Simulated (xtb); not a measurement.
Someone meant to run GFN2-xTB run with xtb 6.7.1 on diisopropyl selenide (C₆H₁₄Se), singlet, at a GFN2-xTB geometry, atoms displaced at random by about 0.06 Å a coordinate.

Input for xtb:
```
$ xtb mol.xyz --gfn 2 --chrg 0 --uhf 0 --opt --iterations 3 --json

# file mol.xyz
21

C      1.87248863     1.23732787     0.96493526
C      1.53505921    -0.09524251     0.73960154
C      2.63582183    -1.02305561     0.15248744
Se     0.04699617    -0.40631746    -0.65345125
C     -1.40183461     0.41844363     0.37434317
C     -1.86837934     1.63724933    -0.13418463
C     -2.71797888    -0.71096889     0.54612761
H      2.22414484     1.73289514    -0.11210080
H      2.75907511     1.41897842     1.49938232
H      0.95082435     1.86077697     1.09919633
H      1.26154250    -0.60506616     1.64126911
H      2.40386480    -2.02751370     0.04268567
H      3.51686626    -0.93196148     0.83983243
H      3.00620241    -0.66856459    -0.92845989
H     -1.08221697     0.58232704     1.44645746
H     -1.03852975     2.40872647    -0.18990702
H     -2.24494626     1.65434018    -1.08433007
H     -2.67904934     2.18759562     0.68497983
H     -2.30911634    -1.61577567     0.93836762
H     -3.09823398    -0.84559630    -0.52771594
H     -3.45757300    -0.22600194     1.13758771
```

Output, abridged:

```
          :  Broyden damping             0.4000000          :
          :  net charge                          0          :
          :  unpaired electrons                  0          :
          ...................................................

 iter      E             dE          RMSdq      gap      omega  full diag
   1    -23.2704315 -0.232704E+02  0.371E+00    4.31       0.0  T
   2    -23.3588176 -0.883861E-01  0.291E+00    3.55       1.0  T
   3    -23.3671044 -0.828674E-02  0.143E+00    3.65       1.0  T

   *** convergence criteria cannot be satisfied within 3 iterations ***

         #    Occupation            Energy/Eh            Energy/eV
      -------------------------------------------------------------
         1        2.0000           -0.7321449             -19.9227
       ...           ...                  ...                  ...
        16        2.0000           -0.4613395             -12.5537
        17        2.0000           -0.4568656             -12.4319
        18        2.0000           -0.4344251             -11.8213
        19        2.0000           -0.4308605             -11.7243
        20        2.0000           -0.4147957             -11.2872
ERROR STOP

Error termination. Backtrace:
        21        2.0000           -0.4062881             -11.0557
        22        2.0000           -0.3542663              -9.6401 (HOMO)
        23                         -0.2203020              -5.9947 (LUMO)
        24                         -0.1658512              -4.5130
        25                         -0.0874142              -2.3787
        26                         -0.0299706              -0.8155
        27                         -0.0232090              -0.6315
       ...                                ...                  ...
        47                          0.6677264              18.1698
      -------------------------------------------------------------
                  HL-Gap            0.1339643 Eh            3.6454 eV
             Fermi-level           -0.2872841 Eh           -7.8174 eV

########################################################################
[ERROR] Program stopped due to fatal error
-3- Single point calculation terminated
-2- xtb_calculator_singlepoint: Electronic structure method terminated
-1- scf: Self consistent charge iterator did not converge
########################################################################

abnormal termination of xtb
```

Task: Find the mistake and give the fix.

Result: --iterations 3 is too few SCF cycles. The run doesn't converge: `-1- scf: Self consistent charge iterator did not converge`. Mend: leave the default.
```diff
-$ xtb mol.xyz --gfn 2 --chrg 0 --uhf 0 --opt --iterations 3 --json
+$ xtb mol.xyz --gfn 2 --chrg 0 --uhf 0 --opt --json
```
The mended run converges to -23.15640 Eh.
